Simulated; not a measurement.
The einsteinium ion Es2+ inside a hard spherical wall (all orbitals vanish at R), configuration held at [Rn] 5f11 and not refilled when levels cross. Calculated with a radial shooting solver on a logarithmic mesh with Libxc functionals: scalar-relativistic Kohn-Sham, PBE, spin-unpolarised, spherical densities, point nucleus. Eigenvalues in eV, with the zero of energy where the potential of the charges vanishes at infinity; a dash marks a level that is unbound or too diffuse for the functional's potential to be trusted. A positive occupied level is held by the wall or, in an anion where self-interaction has pushed it up, behind a barrier. The pressure on the wall is -dE/dV.

R (bohr),E (hartree),kinetic (hartree),e(5d),e(6s),e(6p),e(5f),"e(7s, empty)","e(6d, empty)",pressure (GPa)
free,-33830.3228,41331.764,-145.95,-72.772,-39.053,-19.025,-15.571,-13.072,0
20,-33830.3228,41331.764,-145.95,-72.772,-39.053,-19.025,-15.571,-13.072,< 0.0001
12,-33830.3228,41331.764,-145.95,-72.772,-39.053,-19.025,-15.571,-13.072,< 0.0001
8,-33830.3228,41331.765,-145.95,-72.771,-39.052,-19.024,-15.548,-13.059,0.000746
5,-33830.3167,41331.823,-145.70,-72.570,-38.876,-18.799,-13.714,-12.193,1.32
4,-33830.2583,41332.300,-144.50,-71.606,-37.965,-17.700,-8.235,-9.632,22.7
3.5,-33830.1041,41333.409,-142.47,-70.000,-36.303,-15.829,-0.623,-6.037,103
2,-33819.0444,41387.197,-99.380,-29.526,16.389,26.923,160.00,74.740,19100
1.5,-33776.6547,41557.991,-27.954,75.980,154.86,108.31,480.96,252.76,190000

Timing: 9 timed runs behind this took 0.18 to 0.25 s of wall time each (median 0.21 s), on one thread (processor not recorded).
